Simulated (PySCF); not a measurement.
H7Si3, charge +1, singlet, at a GFN2-xTB geometry (a state made from the parent by changing its charge); M06/cc-pVDZ (PySCF).

A correct input:

PySCF was given this input:
```python
from pyscf import gto, scf, dft

mol = gto.M(
    atom='''
Si    1.99021143    0.48810223   -0.27569413
Si    0.02973324   -0.83196335   -0.18771791
Si   -1.95702212    0.31208490    0.45284327
H     3.42755488    0.24164392   -0.08415758
H     2.00307832    1.91755025   -0.60949375
H     0.09035199   -1.37894484   -1.55796462
H     0.50634798   -1.92392707    0.68489403
H    -3.04730110   -0.65603819    0.44410341
H    -2.15722693    1.38834973   -0.51630882
H    -1.70372071    0.85623309    1.78689012
''',
    basis='cc-pvdz',
    charge=1,
    verbose=4,
)

mf = dft.RKS(mol)
mf.xc = 'm06'
mf.kernel()
```

It converges to -872.30366 Eh.

Edit:
```diff
 mf = dft.RKS(mol)
-mf.xc = 'm06'
+mf.XC = 'm06'
 mf.kernel()
```

Question: Predict the outcome of the edited job.

Answer: The functional was set on a name that is no attribute, so the default LDA ran. The run ends without an error, but with the wrong result: -868.78544 Eh against -872.30366 Eh for the correct input (3.52 Eh). Signs: functional in use LDA,VWN in place of m06.

Edit:
```diff
 mf.xc = 'm06'
-mf.kernel()
+mf.kernel
+print('E =', mf.e_tot)
```

Question: Predict the outcome of the edited job.

Answer: mf.kernel was named but not called. No SCF is run; the script ends without an error and prints an energy of 0.

Edit:
```diff
 mf = dft.RKS(mol)
-mf.xc = 'm06'
+mf0 = mf
+mf = mf0.density_fit(auxbasis='def2-universal-jkfit')
+mf0.xc = 'm06'
 mf.kernel()
```

Question: What does the program do after this edit?

Answer: xc was set on the first object after density_fit() had made a second one. The run ends without an error, but with the wrong result: -868.78558 Eh against -872.30366 Eh for the correct input (3.52 Eh). Signs: functional in use LDA,VWN in place of m06.

Edit:
```diff
 mf.xc = 'm06'
+mf.disp = 'd3-bj'
 mf.kernel()
```

Question: What happens when this is run?

Answer: The dispersion key is misspelt. The program stops before any SCF cycle: `ValueError: Unknown dispersion version d3-bj.`.
